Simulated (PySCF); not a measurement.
## Computed structure and properties of [Nd(MeCOO)]2+

System: [Nd(MeCOO)]2+ (singlet in the valence; each metal's 4f electrons, 3 of them, lie in its core potential, out of spins and levels); start: template (Cs). Method: PySCF 2.14.0, RKS BP86, Nd lcecp-1-SVP with ECP49, O def2-SVP, C def2-SVP, H def2-SVP; non-relativistic Hamiltonian with scalar-relativistic core potentials where named; density fitting; no spin-orbit coupling.

Input of the relaxation:

```python
mol = gto.M(atom='''
Nd     0.00000     0.00000    -0.86984
O      1.10000     0.00000     1.40016
O     -1.10000     0.00000     1.40016
C      0.00000     0.00000     2.03016
C      0.00000     0.00000     3.54016
H     -1.02770     0.00000     3.90346
H      0.51380    -0.89000     3.90346
H      0.51380     0.89000     3.90346''',
    basis={'Nd': 'lcecp-1-SVP', 'O': 'def2-SVP', 'C': 'def2-SVP', 'H': 'def2-SVP'},
    ecp={'Nd': 'lcecp-1-SVP'},
    charge=2, spin=0)
mf = dft.RKS(mol, xc='B88,P86')
mf.grids.atom_grid = (50, 194)  # f atoms: unpruned, at least (60, 302)
mf = mf.density_fit()  # fitting sets: Nd AutoAux, O def2-universal-JKFIT, C def2-universal-JKFIT, H def2-universal-JKFIT
mf.conv_tol = 1e-08; mf.max_cycle = 55
mf.kernel(dm0)  # dm0: converged density of the start geometry
# quasi-Newton relaxation in Cartesian coordinates to a largest gradient under 0.00045 Eh/bohr, steps kept in the point group
```

Run from Python with OMP_NUM_THREADS=2; the lines above give its settings. Where DIIS fails, smearing, a level shift and second-order steps follow.
It took 58 s on 2 threads of Arm Neoverse N1, on a shared host, from the converged density of the start.

Course of the relaxation:

| step | energy above end (eV) | largest force component within the symmetry (eV/Å) |
| --- | --- | --- |
| 0 | 1.2059 | 3.975 |
| 1 | 0.6127 | 3.700 |
| 2 | 0.0885 | 2.555 |
| 3 | 0.0215 | 1.088 |
| 4 | 0.0009 | 0.176 |
| 5 | 0.0001 | 0.030 |
| 6 | 0.0000 | 0.022 |

Relaxed geometry (Cs):

```xyz
8

Nd    0.0177    0.0000   -0.5704
O     1.0926    0.0000    1.3158
O    -1.1056    0.0000    1.2944
C    -0.0162    0.0000    2.0383
C    -0.0291    0.0000    3.4983
H    -1.0598    0.0000    3.8979
H     0.5501   -0.8811    3.8684
H     0.5501    0.8811    3.8684
```

| contact | Å |
| --- | --- |
| Nd1–O2 (MeCOO) | 2.171 |

On the finer grid (75, 302):

```json
{
 "HOMO": "-17.77 eV",
 "LUMO": "-13.63 eV",
 "Dipole about the centre of mass": "1.82 D",
 "Set of Mulliken populations of Nd1 outside the core potential": "s 2.12, p 6.08, d 0.95, f 0.06",
 "D3(BJ) dispersion energy (not in the energies)": "-0.266 eV"
}
```

```tsv
atom	Mulliken (e)	Löwdin (e)	spin (e)
Nd1	1.79	1.65	0.00
O2	-0.29	-0.11	0.00
O3	-0.28	-0.10	0.00
C4	0.27	0.23	0.00
C5	0.01	-0.03	0.00
H6	0.16	0.10	0.00
H7	0.17	0.13	0.00
H8	0.17	0.13	0.00
```

The 4f levels lie in the core potential and are missing. Their spin isn't counted.

On the grid (50, 194), as all that follows. Harmonic modes: a minimum within the noise of the softest modes; lowest 51 cm⁻¹ (negative: unstable), highest 3114 cm⁻¹, zero-point energy 1.306 eV.

Taking off one MeCOO (charge -1, singlet; the rest: singlet) in vacuum, both parts rigid, costs 24.98 eV; the small basis without counterpoise inflates it. Most of it is the attraction of opposite charges; other ways to part are cheaper, and one spin state was tried for the rest.

Rigid scan of MeCOO along the line from its metal:

```json
{"distance to the donors' midpoint (Å)": "1.58", "energy (eV)": "1.453"}
{"distance to the donors' midpoint (Å)": "1.68", "energy (eV)": "0.572"}
{"distance to the donors' midpoint (Å)": "1.78", "energy (eV)": "0.127"}
{"distance to the donors' midpoint (Å)": "1.88", "energy (eV)": "0.000"}
{"distance to the donors' midpoint (Å)": "1.98", "energy (eV)": "0.102"}
{"distance to the donors' midpoint (Å)": "2.08", "energy (eV)": "0.363"}
{"distance to the donors' midpoint (Å)": "2.28", "energy (eV)": "1.160"}
```

One start shape was tried, so this needn't be the lowest isomer.

An lcecp potential fixes the number of 4f electrons, so in runs with it no electron can move into or out of that shell.
